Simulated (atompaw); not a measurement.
## How hard is this Pa PAW (atompaw) potential?

protactinium (Pa), PAW, made with atompaw 4.2.0.5 (PBE, scalar-relativistic). Core [Rn], reference 5f2 6d1 7s2 7p0. Waves: 7s (bound): rc 3.00 bohr; 7s channel at 0.6 Ry: rc 3.00 bohr; 7p (bound, empty): rc 3.00 bohr; 7p channel at 3.45 Ry: rc 3.00 bohr; 6d (bound): rc 3.00 bohr; 6d channel at 0.9 Ry: rc 3.00 bohr; 5f (bound): rc 2.05 bohr; 5f channel at 0.5 Ry: rc 3.00 bohr. Local part: bessel scheme, radius 2.95 bohr. Core correction: smooth core density matched at 1.75 bohr. Augmentation charge: besselshape compensation charge, radius 2.75 bohr; PAW radius 3.00 bohr; waves and projectors: custom polynom vanderbiltortho.

The pseudo-atom Hamiltonian at the reference potential is diagonalised in spherical Bessel functions j_l(qr) that vanish at 20 bohr, with q² up to the cutoff. All-electron valence levels (Ry): 7s -0.3059, 7p -0.0856, 6d -0.1739, 5f -0.1727.

Question: How do the lowest levels (Ry) of each channel move with the cutoff, and are there ghosts?

Answer:

```json
{"cutoff (Ry)": "8", "s #1": "-3.5980", "s #2": "-0.3056", "s #3": "-0.0012", "p #1": "-1.5847", "p #2": "-0.0853", "p #3": "0.0498", "d #1": "-0.1729", "d #2": "0.0475", "f #1": "0.0927", "Σ f·Δε (mRy)": "532.3"}
{"cutoff (Ry)": "15", "s #1": "-3.6004", "s #2": "-0.3059", "s #3": "-0.0013", "p #1": "-1.6237", "p #2": "-0.0855", "p #3": "0.0497", "d #1": "-0.1738", "d #2": "0.0474", "f #1": "0.0920", "Σ f·Δε (mRy)": "529.5"}
{"cutoff (Ry)": "21", "s #1": "-3.6006", "s #2": "-0.3059", "s #3": "-0.0013", "p #1": "-1.6242", "p #2": "-0.0855", "p #3": "0.0497", "d #1": "-0.1739", "d #2": "0.0474", "f #1": "-0.1316", "Σ f·Δε (mRy)": "82.0"}
{"cutoff (Ry)": "35", "s #1": "-3.6007", "s #2": "-0.3059", "s #3": "-0.0013", "p #1": "-1.6243", "p #2": "-0.0855", "p #3": "0.0497", "d #1": "-0.1739", "d #2": "0.0474", "f #1": "-0.1701", "Σ f·Δε (mRy)": "5.2"}
{"cutoff (Ry)": "45", "s #1": "-3.6008", "s #2": "-0.3059", "s #3": "-0.0013", "p #1": "-1.6243", "p #2": "-0.0855", "p #3": "0.0497", "d #1": "-0.1739", "d #2": "0.0474", "f #1": "-0.1721", "Σ f·Δε (mRy)": "1.0"}
{"cutoff (Ry)": "60", "s #1": "-3.6008", "s #2": "-0.3059", "s #3": "-0.0013", "p #1": "-1.6243", "p #2": "-0.0855", "p #3": "0.0497", "d #1": "-0.1739", "d #2": "0.0474", "f #1": "-0.1724", "Σ f·Δε (mRy)": "0.4"}
{"cutoff (Ry)": "400", "s #1": "-3.6008", "s #2": "-0.3059", "s #3": "-0.0013", "p #1": "-1.6243", "p #2": "-0.0855", "p #3": "0.0497", "d #1": "-0.1739", "d #2": "0.0474", "f #1": "-0.1726", "Σ f·Δε (mRy)": "0.0"}
```

Result: ghost states, extra bound levels that the all-electron valence spectrum of the same l lacks: s at -49.0 eV, p at -22.1 eV (a true bound ghost makes a file unfit for plane-wave use); 10 mRy is reached at 30 Ry and 1 mRy at 50 Ry.

The atompaw run behind this took 10 s of wall time on one thread (processor not recorded).
